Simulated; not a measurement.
The numbers below are computed, except where a source is named.
All-electron atom: the boron ion B+ in [He] 2s2.

Code: a radial shooting solver on a logarithmic mesh with Libxc functionals. Model: Dirac Kohn-Sham, PBEsol, spin-unpolarised, spherical densities, point nucleus.

Energy parts (Ry):
| part | energy |
|---|---|
| total | -48.34122 |
| kinetic | 48.18119 |
| electron-nucleus | -108.89840 |
| Hartree | 19.18275 |
| exchange-correlation | -6.80675 |

Orbitals (lengths in bohr, moments of r in powers of bohr):
[
 {"orbital": "1s1/2", "occ.": "2", "eigenvalue (Ry)": "-14.15066", "<r^4>": "0.05826", "small-component weight": "2.87e-04"},
 {"orbital": "2s1/2", "occ.": "2", "eigenvalue (Ry)": "-1.42425", "<r^4>": "25.49", "small-component weight": "3.34e-05"}
]

The highest occupied level is 2s1/2 at -19.378 eV. For comparison, the ionisation energy in NIST's Atomic Spectra Database is 25.155 eV (measured). In exact Kohn-Sham theory the highest level is minus the ionisation energy, but local and semilocal functionals leave it too shallow, through self-interaction and a potential that decays too fast; potentials with the right tail come closer.

The calculation behind this took 0.04 s of wall time on one thread (processor not recorded).
